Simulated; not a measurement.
Isoelectronic series with 25 electrons, each ion in its NIST ground configuration. All-electron calculation, scalar-relativistic Kohn-Sham, PBE, spin-polarised, spherical densities, finite nucleus; open shells are filled with parallel spins first (spin-orbit coupling, left out, can overturn this in heavy ions); Fermi nuclear charge, rms radius of each element as measured or else 0.836 A^(1/3) + 0.57 fm. Program: a radial shooting solver on a logarithmic mesh with Libxc functionals. Total energies (hartree) and mean radii <r> (bohr) (* marks an orbital that is empty in some or all of the ions):

ion    configuration  E (hartree)  4s down*  4s up*  3d down   3d up  3p down
Rf79+       [Ar] 3d7  -31500.8983    0.2308  0.2306   0.1130  0.1128   0.1245
Sg81+       [Ar] 3d7  -33012.4003    0.2240  0.2238   0.1103  0.1102   0.1214
Hs83+       [Ar] 3d7  -34580.3476    0.2175  0.2173   0.1078  0.1077   0.1185
Ds85+       [Ar] 3d7  -36205.5383    0.2112  0.2110   0.1054  0.1053   0.1156

Timing: 4 timed runs behind this needed 0.14 to 0.16 s of wall time each, on one thread (processor not recorded).
